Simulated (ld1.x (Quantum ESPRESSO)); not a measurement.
# Pseudopotential generation for Es: TM semilocal, PBE, scalar-relativistic.

```
Element                 : Es
Generator               : ld1.x (Quantum ESPRESSO) 7.5
Type                    : norm-conserving Troullier–Martins (semilocal form)
Functional              : PBE
Relativity              : scalar-relativistic
Frozen core             : [Xe] 4f14 5d10 6s2
Valence charge          : 19
Reference configuration : 5f11 6p6 6d0 7s0.5 7p0 (charge +1.5)
Partial waves           : 7s (bound): rc 3.05 bohr; 6p (bound): rc 2.55 bohr; 5f (bound): rc 1.00 bohr; 6d (bound, empty): rc 2.60 bohr
Local potential         : the d channel
Core correction         : Bessel-smoothed model core inside 0.55 bohr
```

Poles of the logarithmic derivatives, all-electron (AE) and pseudo (PS). s: poles at 0.5 (AE) and 0.4, 4.0 (PS) Ry. p: poles at -2.5, 2.0 (AE) and -2.5, 1.5 (PS) Ry. d: poles at -0.1, 4.3 (AE) and -0.1, 4.0 (PS) Ry. f: poles at -1.1, 2.4 (AE) and -1.1, 2.4 (PS) Ry. Test radius 3.32 bohr.

* Cutoffs needed: 200 Ry and 230 Ry (the cutoffs (Ry, on a coarse ladder) from which the occupation-weighted sum of valence levels, in a spherical-Bessel basis at the reference potential, stays within 10 and 1 mRy of its value at 400 Ry)
* Ghost test: no extra level below or beside the all-electron valence levels (s, p, f, d tested); the semilocal form is local in each channel, so this says nothing of the separable form that plane-wave codes build from it (spherical-Bessel basis up to 400 Ry, 20 bohr box)
* Configuration tests: 2 of 7 tests not solved or not reliable; not counted: 5f11 6p6 6d0 7s0 7p1 (solver errors, printed error -2.0 eV); 5f11 6p6 6d0 7s1 7p1 (solver errors, printed error -13.4 eV)

The run behind this took 3 s on one thread (processor not recorded).
